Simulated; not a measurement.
Ideal-gas functions of ClH₂O₃V (`[O]=[V]([OH])([OH])[Cl]`) at 298.15 K and 1 bar, from a frequency run at PBE0-D4/def2-TZVP.

Molar mass 136.41 g/mol, point group Cs (symmetry number 1), electronic degeneracy 1, moments of inertia 130.095, 222.255, 241.768 u Å². Harmonic wavenumbers (cm⁻¹, unscaled): 171, 200, 241, 262, 288, 394, 402, 495, 656, 682, 780, 837, 1149, 3878, 3882.

Use S(trans) = R[1.5 ln M + 2.5 ln T − 1.1517]; rotational temperatures θ = 24.2544 K / I; S(rot) = R[ln(√π/σ · √(T³/θAθBθC)) + 1.5]; for each mode x = 1.438777 ν̃/T, S = R[x/(eˣ − 1) − ln(1 − e⁻ˣ)] and H = RT x/(eˣ − 1); 1 cm⁻¹ = 0.0119627 kJ/mol; R = 8.31446 J/(mol·K).

**Question.** By hand: the entropy, in J/(mol·K).

**Answer.** Translation 170.2. Rotation: θ = 0.1864, 0.1091, 0.1003 K, giving 114.0. Vibration, mode by mode: 10.14, 8.92, 7.51, 6.90, 6.22, 4.12, 4.00, 2.81, 1.52, 1.37, 0.94, 0.75, 0.21, 0.00, 0.00, in all 55.4. Electronic 0.0. Sum 339.6 J/(mol·K).

**Question.** By hand: H − E and G − E in kJ/mol, counted from the electronic energy.

**Answer.** Zero-point energy ½ × 14317 × 0.0119627 = 85.6; thermal vibration 10.1; translation, rotation and pV give 4 RT = 9.9. H − E = 105.6 kJ/mol, and G − E = 105.6 − 298.15 × 339.6/1000 = 4.3 kJ/mol.

Vibration gives 16 % of the entropy. The sum counts one conformer and one mirror image; others add a mixing term.

Wall times of runs on this molecule (7 atoms): PBE0-D4/def2-TZVP relaxation, 27 s; PBE0-D4/def2-TZVP vibrational analysis, 2.1 min. They ran on 4 threads of Arm Neoverse V1. The hosts were shared with other jobs. The program was a development build.
